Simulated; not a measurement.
Species: Am3+. Configuration: [Rn] 5f5 6f1 (not the ground configuration).

Method: scalar-relativistic Kohn-Sham, BP86, spin-polarised, spherical densities, point nucleus; open shells are filled with parallel spins first (spin-orbit coupling, left out, can overturn this in heavy ions); computed with a radial shooting solver on a logarithmic mesh with Libxc functionals.

Energy parts (eV):
| part | energy |
|---|---|
| total | -826984.87 |
| kinetic | 988418.26 |
| electron-nucleus | -2104604.56 |
| Hartree | 302865.31 |
| exchange-correlation | -13663.88 |

Orbitals (lengths in bohr, moments of r in powers of bohr; <r^-3> diverges for s and p1/2; r(max) is where P^2 peaks):
| orbital | occ. | eigenvalue (eV) | <r^2> | <r^-3> | r(max) | <r^4> |
|---|---|---|---|---|---|---|
| 1s down | 1 | -125711.9 | 0.0002380 | - | 0.007639 | 1.639e-07 |
| 1s up | 1 | -125711.9 | 0.0002380 | - | 0.007639 | 1.639e-07 |
| 2s up | 1 | -23826.49 | 0.003543 | - | 0.04588 | 0.00002210 |
| 2s down | 1 | -23826.48 | 0.003543 | - | 0.04588 | 0.00002210 |
| 2p up | 3 | -19548.56 | 0.003231 | 54580 | 0.03962 | 0.00002089 |
| 2p down | 3 | -19548.54 | 0.003231 | 54580 | 0.03962 | 0.00002088 |
| 3s up | 1 | -6106.257 | 0.02271 | - | 0.1302 | 0.0007785 |
| 3s down | 1 | -6105.654 | 0.02271 | - | 0.1301 | 0.0007784 |
| 3p up | 3 | -4928.940 | 0.02471 | 13410 | 0.1339 | 0.0009550 |
| 3p down | 3 | -4928.306 | 0.02470 | 13410 | 0.1338 | 0.0009549 |
| 3d up | 5 | -3963.057 | 0.02063 | 1444 | 0.1096 | 0.0007406 |
| 3d down | 5 | -3962.561 | 0.02063 | 1444 | 0.1096 | 0.0007405 |
| 4s up | 1 | -1612.968 | 0.1041 | - | 0.2893 | 0.01547 |
| 4s down | 1 | -1612.578 | 0.1041 | - | 0.2894 | 0.01547 |
| 4p up | 3 | -1229.188 | 0.1227 | 3587 | 0.3110 | 0.02189 |
| 4p down | 3 | -1228.866 | 0.1227 | 3586 | 0.3111 | 0.02189 |
| 4d up | 5 | -862.1731 | 0.1333 | 354.4 | 0.3138 | 0.02725 |
| 4d down | 5 | -861.8163 | 0.1333 | 354.3 | 0.3138 | 0.02721 |
| 4f up | 7 | -479.7197 | 0.1300 | 80.34 | 0.2708 | 0.02977 |
| 4f down | 7 | -479.1448 | 0.1299 | 80.33 | 0.2709 | 0.02967 |
| 5s up | 1 | -392.6083 | 0.4375 | - | 0.5964 | 0.2674 |
| 5s down | 1 | -390.6838 | 0.4356 | - | 0.5956 | 0.2651 |
| 5p up | 3 | -272.2148 | 0.5592 | 880.2 | 0.6646 | 0.4446 |
| 5p down | 3 | -269.6956 | 0.5564 | 887.6 | 0.6634 | 0.4404 |
| 5d up | 5 | -150.3628 | 0.7636 | 72.17 | 0.7464 | 0.8731 |
| 5d down | 5 | -147.3237 | 0.7604 | 72.89 | 0.7442 | 0.8685 |
| 6s up | 1 | -86.9207 | 2.016 | - | 1.247 | 5.738 |
| 6s down | 1 | -84.0900 | 2.046 | - | 1.252 | 5.930 |
| 6p up | 3 | -56.4667 | 2.962 | 158.0 | 1.480 | 12.65 |
| 6p down | 3 | -54.3245 | 3.029 | 151.7 | 1.491 | 13.26 |
| 5f up | 5 | -39.3272 | 1.658 | 8.559 | 0.9364 | 5.121 |
| 5f down | 0 | -36.2617 | 1.721 | 8.427 | 0.9350 | 5.650 |
| 6d up | 0 | -28.2984 | 5.808 | 8.447 | 1.966 | 51.70 |
| 6d down | 0 | -26.9795 | 5.977 | 7.985 | 1.992 | 54.74 |
| 7s up | 0 | -26.7925 | 10.01 | - | 2.770 | 140.0 |
| 7s down | 0 | -25.7136 | 10.17 | - | 2.795 | 144.6 |
| 6f up | 1 | -11.8736 | 22.05 | 0.4759 | 4.053 | 705.1 |

The highest occupied level is 6f up at -11.874 eV. The configuration is held as typed, so some empty levels lie below it. Summed over all electrons, <r^2> = 68.74 bohr^2, which gives a Langevin (diamagnetic) susceptibility term of -54.4 x 10^-6 cm^3/mol.

The run behind this took 0.51 s (wall time) on one thread (processor not recorded).
